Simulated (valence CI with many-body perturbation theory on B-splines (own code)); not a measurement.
**Es65+: E2, M1, M2 decay**

Calculated by valence CI with perturbative core correlation (CI+MBPT): six valence electrons over a frozen Dirac-Fock core [Ar] 3d10, a basis of 9 s, 9 p, 8 d, 6 f, 3 g, 1 h functions for each j, with the one-electron correlation potential Σ1, the two-electron term Σ2, the three-electron term Σ3, Breit, model QED; selected CI, second order for the rest, scaled by the run's own slope (own B-spline code, finite nucleus).

The last digits are not significant, and no measured levels were compared; by estimate large intervals hold to a few tenths of a per cent, small ones and those within an open d or f shell to about a per cent. Among the levels kept, up to 680 cm⁻¹ of a level comes from second order outside the variational space, and about a tenth of that is noise between levels of different J, which matters for small intervals.

Lines 1 to 16 of 16 in falling wavelength, among levels below 54.816 Ry, chosen from the decays that carry over 1 % of a level's rate. Wavelengths and rates use the calculated energies. Electric multipoles are in the length gauge with retardation, E1 and E2 with the static RPA response of the core. M1 uses the relativistic operator with retardation. Weak lines are less certain than strong ones. Lines between different terms over intervals too small for the method are left out, as are lines whose strength nearly cancels.

Levels are named by their leading jj configuration (3d3/2^4 stands for four electrons in 3d with j = 3/2), which in mixed levels can hold well under half, so a name can repeat and another be missing. Letters in brackets count levels of one name in rising energy.

| λ vac (Å) | Upper | Lower | Type | A (s⁻¹) | Branch % |
| --- | --- | --- | --- | --- | --- |
| 2681 | (4s^2 4p1/2^2 4p3/2 4d3/2) J=0 | (4s^2 4p1/2^2 4p3/2 4d3/2) J=2 | E2 | 4.23e-02 | 7.2 |
| 917.3 | (4s^2 4p1/2^2 4p3/2^2) J=0 | (4s^2 4p1/2^2 4p3/2^2) J=2 | E2 | 1.03e+01 | 100.0 |
| 142.6 | (4s^2 4p1/2^2 4p3/2 4d5/2) J=4 | (4s^2 4p1/2^2 4p3/2 4d3/2) J=3 | M1 | 3.89e+06 | 97.8 |
| 49.35 | (4s^2 4p1/2^2 4p3/2 4d3/2) J=0 | (4s^2 4p1/2^2 4p3/2^2) J=2 | M2 | 5.42e-01 | 92.8 |
| 36.48 | (4s^2 4p1/2^2 4p3/2 4d5/2) J=4 | (4s^2 4p1/2^2 4p3/2^2) J=2 | M2 | 7.94e+04 | 2.0 |
| 27.93 | (4s^2 4p1/2 4p3/2^3) J=1 | (4s^2 4p1/2^2 4p3/2^2) J=0 | M1 | 2.60e+08 | 24.3 |
| 27.82 | (4s^2 4p1/2 4p3/2^2 4d3/2) J=0 | (4s^2 4p1/2^2 4p3/2 4d3/2) J=1 | M1 | 7.93e+08 | 1.1 |
| 27.55 | (4s^2 4p1/2 4p3/2^3) J=2 | (4s^2 4p1/2^2 4p3/2^2) J=0 | E2 | 3.18e+07 | 4.9 |
| 27.53 | (4s^2 4p1/2 4p3/2^2 4d3/2) J=2 [a] | (4s^2 4p1/2^2 4p3/2 4d3/2) J=2 | M1 | 4.24e+08 | 1.8 |
| 27.24 | (4s^2 4p1/2 4p3/2^2 4d3/2) J=4 | (4s^2 4p1/2^2 4p3/2 4d3/2) J=3 | M1 | 1.34e+08 | 41.3 |
| 27.24 | (4s^2 4p1/2 4p3/2^2 4d3/2) J=4 | (4s^2 4p1/2^2 4p3/2 4d3/2) J=3 | E2 | 8.43e+07 | 26.0 |
| 27.11 | (4s^2 4p1/2 4p3/2^3) J=1 | (4s^2 4p1/2^2 4p3/2^2) J=2 | M1 | 6.98e+08 | 65.2 |
| 27.11 | (4s^2 4p1/2 4p3/2^3) J=1 | (4s^2 4p1/2^2 4p3/2^2) J=2 | E2 | 8.79e+07 | 8.2 |
| 26.87 | (4s^2 4p1/2 4p3/2^2 4d3/2) J=4 | (4s^2 4p1/2^2 4p3/2 4d3/2) J=2 | E2 | 3.72e+07 | 11.5 |
| 26.75 | (4s^2 4p1/2 4p3/2^3) J=2 | (4s^2 4p1/2^2 4p3/2^2) J=2 | M1 | 4.23e+08 | 65.7 |
| 26.75 | (4s^2 4p1/2 4p3/2^3) J=2 | (4s^2 4p1/2^2 4p3/2^2) J=2 | E2 | 1.26e+08 | 19.7 |

Time and hardware: the run behind this took 13 min of wall time on one thread of Intel Xeon at 2.3 GHz. The host was shared with other jobs.
